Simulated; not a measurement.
All-electron atom: the potassium ion K13+ in [He] 2s2 2p2. All-electron calculation, non-relativistic Kohn-Sham, BLYP, spin-polarised, spherical densities, point nucleus; open shells are filled with parallel spins first. Program: a radial shooting solver on a logarithmic mesh with Libxc functionals.

Normalised radial functions P(r) = r R(r), r in bohr:

```
   r/bohr * 1s up, o 2s down, + 2p down (the largest magnitude, 3.16, reaches the edge; | marks zero, & curves that meet)
 0.003528                             +o   *
 0.004309                             + o   *
 0.005221                             + o    *
 0.006326                             + o     *
 0.007726                             +  o     *
 0.009362                             +  o       *
  0.01134                             +   o        *
  0.01385                             +    o         *
  0.01679                             |+   o           *
  0.02034                             |+    o            *
  0.02484                             |+     o             *
   0.0301                             |+     o                *
  0.03648                             | +    o                 *
  0.04455                             |  +   o                   *
  0.05398                             |   +  o                   *
  0.06541                             |    +o                   *
  0.07989                             |   o  +                 *
   0.0968                             | o     +             *
   0.1173                            o|         +       *
   0.1433                        o    |           + *
   0.1736                    o        |         *   +
   0.2103                 o           |     *        +
   0.2548               o             |  *           +
   0.3113              o              |*            +
   0.3771               o             |*          +
    0.457                  o          *         +
   0.5582                     o       *     +
   0.6763                        o    *   +
   0.8195                           o * +
    1.001                            o*+
    1.213                             &
```

1s up: eigenvalue -4078.5 eV, 0 radial nodes, <r> = 0.0813 bohr, 90 % of the charge inside 0.145 bohr. 2s down: eigenvalue -786.66 eV, 1 radial node at r = 0.110 bohr, <r> = 0.357 bohr, 90 % of the charge inside 0.548 bohr. 2p down (empty): eigenvalue -734.54 eV, 0 radial nodes, <r> = 0.311 bohr, 90 % of the charge inside 0.503 bohr.

Run time: the calculation behind this took 0.07 s of wall time on one thread (processor not recorded).
